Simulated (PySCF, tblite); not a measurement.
Isomers of C4H5F3N2. Computed with GFN2-xTB (tblite): harmonic, unscaled wavenumbers at the GFN2-xTB geometry, gas phase. The method is semi-empirical: single wavenumbers can be off by several per cent or more. One conformer each.

Electronic energies: PBE0/pcSseg-1 single points on the GFN2-xTB geometries (PySCF, gas phase).

```
             SMILES  electronic energy, lowest = 0 (kcal/mol)
   FC(F)(F)C1=NNCC1                                       0.0
C=C/C(=N\N)C(F)(F)F                                      17.7
C=N/N=C(/C)C(F)(F)F                                      23.0
```

**Question.** How do GFN2-xTB zero-point energies change the relative energies?

**Answer.** 
```tsv
SMILES	ZPE (kcal/mol)	of it from modes above 1550 cm⁻¹	electronic (kcal/mol)	with ZPE, lowest = 0 (kcal/mol)	lowest mode (cm⁻¹)	rings
FC(F)(F)C1=NNCC1	59.3	24.3	0.0	0.0	27	1
C=C/C(=N\N)C(F)(F)F	57.1	27.8	17.7	15.4	44	0
C=N/N=C(/C)C(F)(F)F	56.9	26.8	23.0	20.6	19	0
```

The zero-point energies span 2.4 kcal/mol, from `C=N/N=C(/C)C(F)(F)F` to `FC(F)(F)C1=NNCC1`. The order is unchanged.

**Question.** And how do the electronic energies of GFN2-xTB itself compare?

**Answer.** `FC(F)(F)C1=NNCC1` 0.0; `C=C/C(=N\N)C(F)(F)F` 28.4; `C=N/N=C(/C)C(F)(F)F` 15.0 kcal/mol, lowest = 0. Against the energies above, taken from the same isomer `FC(F)(F)C1=NNCC1`, the largest difference is 10.7 kcal/mol.

Wall-clock times with 14 atoms in the input, where recorded: PBE0/pcSseg-1 NMR shielding in PySCF (3 runs), 24 to 28 s each. They ran on one thread of Arm Neoverse V1 (where recorded). Some hosts were shared with other jobs, which can slow a run.
